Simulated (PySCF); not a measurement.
**Broadened absorption spectrum of C6H10O2**

Compound: C6H10O2.
Bonds: O1–C2 (double), C2–C3, C3–C4, C4–C5, C5–O6, C5–C7, C7–C8, C2–C8. Hydrogens: H9, H10 on C3; H11, H12 on C4; H13 on C5; H14 on O6; H15, H16 on C7; H17, H18 on C8.

Computed with TDDFT CAM-B3LYP/def2-SVPD, vertical, gas phase, core orbitals frozen in the response (PySCF 2.14.0, density-fitted response routines). One conformer (not necessarily the lowest) at the GFN2-xTB geometry, without solvent, vibrations or thermal averaging.

Each state is given a Gaussian of 0.3 eV full width at half maximum, with ε(max) = 2.175×10⁸ f / Δν̃ (Δν̃ the width in cm⁻¹). The cross-section is σ = 3.8235×10⁻²¹ ε cm², given in Mb (10⁻¹⁸ cm²). The width is an assumption, not a result. The curve ends short of the highest state used, and states not computed would add to its high-energy end.

| E (eV) | σ (Mb) |
| --- | --- |
| 3.92 | 0.00 |
| 4.00 | 0.00 |
| 4.08 | 0.00 |
| 4.17 | 0.00 |
| 4.25 | 0.01 |
| 4.33 | 0.01 |
| 4.41 | 0.01 |
| 4.49 | 0.01 |
| 4.57 | 0.00 |
| 4.66 | 0.00 |
| 4.74 | 0.00 |
| 4.82 | 0.00 |
| 4.90 | 0.00 |
| 4.98 | 0.00 |
| 5.06 | 0.00 |
| 5.14 | 0.00 |
| 5.23 | 0.00 |
| 5.31 | 0.00 |
| 5.39 | 0.00 |
| 5.47 | 0.00 |
| 5.55 | 0.00 |
| 5.63 | 0.00 |
| 5.72 | 0.00 |
| 5.80 | 0.00 |
| 5.88 | 0.00 |
| 5.96 | 0.00 |
| 6.04 | 0.00 |
| 6.12 | 0.00 |
| 6.20 | 0.00 |
| 6.29 | 0.00 |
| 6.37 | 0.00 |
| 6.45 | 0.00 |
| 6.53 | 0.01 |
| 6.61 | 0.08 |
| 6.69 | 0.41 |
| 6.77 | 1.45 |
| 6.86 | 3.99 |
| 6.94 | 6.65 |
| 7.02 | 7.63 |
| 7.10 | 6.01 |
| 7.18 | 3.32 |
| 7.26 | 1.73 |
| 7.35 | 2.41 |
| 7.43 | 5.29 |

Task: Locate the maxima and give the states behind the curve.

Result: 177 nm (7.01 eV), ε about 2000, made up of S3 (91%) (ε in L mol⁻¹ cm⁻¹; maxima over ε = 5, shares over 10%). At its high-energy end, 7.43 eV, the curve is still rising (ε about 1400, from S4 and S5). The states used: S1 4.37 eV (f 0.0000); S2 6.93 eV (f 0.0025); S3 7.02 eV (f 0.020); S4 7.53 eV (f 0.015); S5 7.70 eV (f 0.028); S6 7.75 eV (f 0.027); S7 7.96 eV (f 0.023); S8 8.03 eV (f 0.018).

Task: Coming from long wavelengths, where does ε first pass 100 L mol⁻¹ cm⁻¹?

Result: At about 185 nm (6.69 eV), 2.32 eV above S1.

Task: On this curve, what absorbance would a 10⁻³ mol/L sample give at 280 nm over a 1 cm path?

Result: 280 nm is 4.428 eV, where ε is about 2.4 L mol⁻¹ cm⁻¹, so A = ε c l ≈ 0.0024 (Beer–Lambert, with the gas-phase spectrum and the assumed width).

Task: What would ε be at 7.01 eV, the highest of these maxima, with half the width (0.15 eV)?

Result: About 3820 L mol⁻¹ cm⁻¹ against 2000, a factor of about 1.9; a lone state at its own centre would give exactly 2.

Time and hardware: the TDDFT CAM-B3LYP/def2-SVPD run behind this (18 atoms in its input) needed 90 s (wall time) on one thread of Intel Xeon Platinum 8259CL, with a peak memory of 1.1 GiB. The host was shared, so the time is rough.
